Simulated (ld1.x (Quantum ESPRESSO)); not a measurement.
PBEsol ultrasoft dataset for americium (Am), scalar-relativistic all-electron reference.

The input file (ld1.x (Quantum ESPRESSO) 7.5):

```
&input
   title='Am', zed=95., rel=1, dft='PBESOL', iswitch=3,
   config='[Rn] 5f6.5 6d0.5 7s2 7p0',
   nld=4, rlderiv=5.15, eminld=-2.0, emaxld=5.0, deld=0.02
 /
 &inputp
   pseudotype=3, tm=.true., lloc=-2, rcloc=1.25,
   nlcc=.false.,
   which_augfun='PSQ', rmatch_augfun_nc=.true.,
   file_pseudopw='Am.UPF', file_wfcaegen='ae.wfc', file_wfcncgen='nc.wfc', file_beta='beta', file_chi='chi', file_wfcusgen='us.wfc'
 /
8
7S  1  0   2.00   0.00  2.40  2.85  0.0
7S  1  0   0.00   3.65  2.40  2.85  0.0
7P  2  1   0.00   0.00  3.75  4.75  0.0
7P  2  1   0.00   1.40  3.75  4.75  0.0
6D  3  2   0.50   0.00  2.75  3.05  0.0
6D  3  2   0.00   4.35  2.75  3.05  0.0
5F  4  3   6.50   0.00  0.85  1.05  0.0
5F  4  3   0.00   2.60  0.85  1.05  0.0
 &test
   configts(1)='5f6.5 6d0.5 7s2 7p0'
 /
```

Command:

```bash
ld1.x < Am.in > Am.out
```

Output (shortened: banner, matrices, multipoles, cross overlaps and the repeated all-electron block are left out):

```
[... start of the log left out ...]
       Zero norm: self consistency problem; state:  3 (l=  0, j=0.0)
       Zero norm: self consistency problem; state:  3 (l=  0, j=0.0)
       Zero norm: self consistency problem; state:  3 (l=  0, j=0.0)
       Zero norm: self consistency problem; state:  3 (l=  0, j=0.0)
       Zero norm: self consistency problem; state:  3 (l=  0, j=0.0)
       Zero norm: self consistency problem; state:  3 (l=  0, j=0.0)
       Zero norm: self consistency problem; state:  3 (l=  0, j=0.0)
       Zero norm: self consistency problem; state:  3 (l=  0, j=0.0)
       Zero norm: self consistency problem; state:  3 (l=  0, j=0.0)
       Zero norm: self consistency problem; state:  3 (l=  0, j=0.0)
       Zero norm: self consistency problem; state:  3 (l=  0, j=0.0)
       Zero norm: self consistency problem; state:  3 (l=  0, j=0.0)
       Zero norm: self consistency problem; state:  3 (l=  0, j=0.0)
       Zero norm: self consistency problem; state:  3 (l=  0, j=0.0)
       Zero norm: self consistency problem; state:  3 (l=  0, j=0.0)
       Zero norm: self consistency problem; state:  3 (l=  0, j=0.0)
       Zero norm: self consistency problem; state:  3 (l=  0, j=0.0)
       Zero norm: self consistency problem; state:  3 (l=  0, j=0.0)
       Zero norm: self consistency problem; state:  3 (l=  0, j=0.0)
       Zero norm: self consistency problem; state:  3 (l=  0, j=0.0)
       Zero norm: self consistency problem; state:  3 (l=  0, j=0.0)
       Zero norm: self consistency problem; state:  3 (l=  0, j=0.0)
       Zero norm: self consistency problem; state:  3 (l=  0, j=0.0)
       Zero norm: self consistency problem; state:  3 (l=  0, j=0.0)
       Zero norm: self consistency problem; state:  3 (l=  0, j=0.0)
       Zero norm: self consistency problem; state:  3 (l=  0, j=0.0)
       Zero norm: self consistency problem; state:  3 (l=  0, j=0.0)
       Zero norm: self consistency problem; state:  3 (l=  0, j=0.0)
       Zero norm: self consistency problem; state:  3 (l=  0, j=0.0)

 %%%%%%%%%%%%%%%%%%%%%%%%%%%%%%%%%%%%%%%%%%%%%%%%%%%%%%%%%%%%%%%%%%%%%%%%%%%%%%
     Error in routine run_pseudo (1):
     Errors in PS-KS equation
 %%%%%%%%%%%%%%%%%%%%%%%%%%%%%%%%%%%%%%%%%%%%%%%%%%%%%%%%%%%%%%%%%%%%%%%%%%%%%%

     stopping ...
```

The run stopped because the pseudo-atom solver did not find the valence states with the expected number of nodes, which is the usual sign of a ghost state.

The run took about 1.7 s on one core of a shared server CPU.
